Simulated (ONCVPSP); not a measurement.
No: ONCV pseudisation with PBE, scalar-relativistic reference atom.

No, optimised norm-conserving Vanderbilt (ONCV), made with ONCVPSP 4.0.1 (PBE, scalar-relativistic). Core [Rn], reference 5f14 7s2. Waves: 7s: rc 3.35 bohr, ncon 3, nbas 7, qcut 2.5 1/bohr, 2 projectors, debl 3.2 Ha; p scattering state at 0.1 Ha: rc 3.05 bohr, ncon 4, nbas 8, qcut 2.9 1/bohr, 1 projector; d scattering state at 0.28 Ha: rc 3.45 bohr, ncon 3, nbas 8, qcut 3 1/bohr, 2 projectors, debl 1.8 Ha; 5f: rc 1.40 bohr, ncon 4, nbas 9, qcut 10.4 1/bohr, 2 projectors, debl 3.3 Ha. Local part: polynomial inside 1.25 bohr (lpopt 5, dvloc0 6 Ha). Core correction: Teter function, fcfact 3.25, rcfact 1.2.

In the d channel the program set the typed energies aside and used -0.009, 1.791 Ha.

All-electron outer shells of the reference configuration (PBE, scalar-relativistic, ld1.x):

| shell | level (eV) | outermost node (bohr) | outermost maximum (bohr) |
| --- | --- | --- | --- |
| 5f | -5.78 | 0.36 | 0.79 |
| 7s | -4.13 | 1.45 | 3.12 |

Problem. Does the generator finish with these settings?

Solution. Yes, a potential is produced and its reference levels are reproduced.

Problem. Estimate the cutoffs (Ha) at which the residual kinetic energy of the hardest occupied pseudo-wave falls to 1 and 0.1 mHa per electron.

Solution. 52 Ha and 124 Ha.

Problem. What does a ghost test show?

Solution. Ghosts flagged at negative energy: s at -34.1 eV, p at -60.8 eV; GHOST(+) flagged for s at 87.9 eV, d at 131.3 eV. A true bound ghost makes a file unfit for plane-wave use.

Problem. Which valence shell sets the plane-wave cutoff?

Solution. 5f: 52 Ha for 1 mHa per electron, against 2 Ha for 7s.

Problem. Tests: 5f14 7s1; 5f14 7s0; 5f13 7s0; 5f14 7s1.5. Which has the largest error in its energy relative to the reference configuration, and how large is it?

Solution. 5f13 7s0, with -574 meV (all-electron minus pseudo) on +48.54 eV.

The ONCVPSP run behind this took 6.4 s of wall time on one thread (processor not recorded).
